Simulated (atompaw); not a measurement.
PBEsol PAW (atompaw) dataset for berkelium, non-relativistic all-electron reference.

berkelium (Bk), PAW, made with atompaw 4.2.0.5 (PBEsol, non-relativistic). Core [Xe] 4f14 5d10, reference 5f9 6s2 6p6 6d0 7s1.5 7p0.5. Waves: 6s (bound); 7s (bound); 6p (bound); 7p (bound); 6d (bound, empty); 6d channel at 0.35 Ry; 5f (bound); 5f channel at 4.45 Ry. Local part: ultrasoft scheme with l = 4 at -0.5 Ry, radius 2.80 bohr. Core correction: smooth core density matched at 2.50 bohr. Augmentation charge: sinc compensation charge, radius 3.00 bohr; PAW radius 3.00 bohr; waves and projectors: bloechl.

Calculated quality:

| Item | Value |
| --- | --- |
| Cutoffs needed | 30 Ry and 40 Ry (the cutoffs (Ry, on a coarse ladder) from which the occupation-weighted sum of valence levels, in a spherical-Bessel basis at the reference potential, stays within 10 and 1 mRy of its value at 400 Ry) |
| Ghost test | no extra level below or beside the all-electron valence levels (s, p, d, f tested) (spherical-Bessel basis up to 400 Ry, 20 bohr box) |
| Lowest eigenvalue of the overlap operator | 0.02 (d channel) |
| Overlap eigenvalues printed by atompaw (projector basis) | 0.0144, 0.256, 0.779, 1.15, 1.42, 2.73, 8.79, 496 |
| Share of each valence orbital outside the PAW sphere | 6s 1 %, 7s 88 %, 6p 4 %, 7p 96 %, 6d 44 %, 5f 1 % |

Generation and tests took about 2.2 s on one core of a shared server CPU.
